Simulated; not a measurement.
Rg, 111 electrons, occupied as [Rn] 5f14 6d10 7s1 (a chosen configuration; the ground configuration is not known).

Method: Dirac Kohn-Sham, LDA (Slater exchange, Perdew-Wang correlation), spin-unpolarised, spherical densities, finite nucleus; Fermi nuclear charge, rms radius 6.05 fm (estimated from 0.836 A^(1/3) + 0.57 fm); computed with a radial shooting solver on a logarithmic mesh with Libxc functionals.

Energy parts (hartree):
part                        energy
total                  -46175.1864
kinetic                 65191.7904
electron-nucleus      -127246.2806
Hartree                 16547.2722
exchange-correlation     -667.9684

Orbitals (lengths in bohr, moments of r in powers of bohr; <r^-3> diverges for s and p1/2; r(90%) holds 90 % of the orbital's charge):
| orbital | occ. | eigenvalue (hartree) | <r> | r(90%) | <r^-3> | <r^4> | small-component weight |
|---|---|---|---|---|---|---|---|
| 1s1/2 | 2 | -6856.686 | 0.01000 | 0.0190 | - | 6.641e-08 | 2.01e-01 |
| 2s1/2 | 2 | -1386.538 | 0.04102 | 0.0663 | - | 8.010e-06 | 4.95e-02 |
| 2p1/2 | 2 | -1351.625 | 0.03188 | 0.0559 | - | 4.179e-06 | 5.02e-02 |
| 2p3/2 | 4 | -973.5650 | 0.04509 | 0.0735 | 71520 | 0.00001223 | 3.81e-02 |
| 3s1/2 | 2 | -370.1666 | 0.1086 | 0.162 | - | 0.0002884 | 1.74e-02 |
| 3p1/2 | 2 | -352.8071 | 0.1004 | 0.154 | - | 0.0002323 | 1.75e-02 |
| 3p3/2 | 4 | -261.6402 | 0.1239 | 0.186 | 19350 | 0.0005031 | 1.39e-02 |
| 3d3/2 | 4 | -234.0038 | 0.1056 | 0.165 | 3506 | 0.0003031 | 1.38e-02 |
| 3d5/2 | 6 | -218.2249 | 0.1121 | 0.173 | 2351 | 0.0003689 | 1.30e-02 |
| 4s1/2 | 2 | -104.8365 | 0.2331 | 0.335 | - | 0.005435 | 6.75e-03 |
| 4p1/2 | 2 | -96.31619 | 0.2285 | 0.332 | - | 0.005229 | 6.69e-03 |
| 4p3/2 | 4 | -70.44704 | 0.2717 | 0.392 | 5641 | 0.01018 | 5.30e-03 |
| 4d3/2 | 4 | -57.06298 | 0.2631 | 0.389 | 999.0 | 0.009671 | 5.07e-03 |
| 4d5/2 | 6 | -52.84101 | 0.2747 | 0.404 | 645.6 | 0.01136 | 4.78e-03 |
| 4f5/2 | 6 | -35.24922 | 0.2540 | 0.387 | 175.2 | 0.009375 | 4.43e-03 |
| 4f7/2 | 8 | -34.01198 | 0.2594 | 0.394 | 158.9 | 0.01010 | 4.31e-03 |
| 5s1/2 | 2 | -26.72117 | 0.4619 | 0.651 | - | 0.07936 | 2.55e-03 |
| 5p1/2 | 2 | -22.92033 | 0.4695 | 0.666 | - | 0.08675 | 2.44e-03 |
| 5p3/2 | 4 | -15.54370 | 0.5553 | 0.787 | 1599 | 0.1689 | 1.88e-03 |
| 5d3/2 | 4 | -9.98114 | 0.5888 | 0.849 | 254.6 | 0.2267 | 1.64e-03 |
| 5d5/2 | 6 | -8.93174 | 0.6148 | 0.887 | 160.8 | 0.2696 | 1.52e-03 |
| 5f5/2 | 6 | -2.41390 | 0.7235 | 1.09 | 31.50 | 0.6330 | 1.08e-03 |
| 5f7/2 | 8 | -2.19937 | 0.7414 | 1.12 | 27.99 | 0.7037 | 1.04e-03 |
| 6s1/2 | 2 | -4.60147 | 0.9540 | 1.34 | - | 1.448 | 7.36e-04 |
| 6p1/2 | 2 | -3.25668 | 1.022 | 1.45 | - | 1.973 | 6.42e-04 |
| 6p3/2 | 4 | -1.78010 | 1.266 | 1.82 | 295.9 | 4.792 | 4.24e-04 |
| 6d3/2 | 4 | -0.30990 | 1.760 | 2.70 | 26.24 | 24.74 | 2.20e-04 |
| 6d5/2 | 6 | -0.20889 | 1.943 | 3.03 | 14.60 | 40.09 | 1.81e-04 |
| 7s1/2 | 1 | -0.31854 | 2.572 | 3.80 | - | 90.78 | 9.50e-05 |

The highest occupied level is 6d5/2 at -5.684 eV. The electron density at the nucleus is 3.183e+07 e/bohr^3. The density falls to 0.001 e/bohr^3 at r = 4.37 bohr.

Timing: the run behind this took 0.29 s of wall time on one thread (processor not recorded).
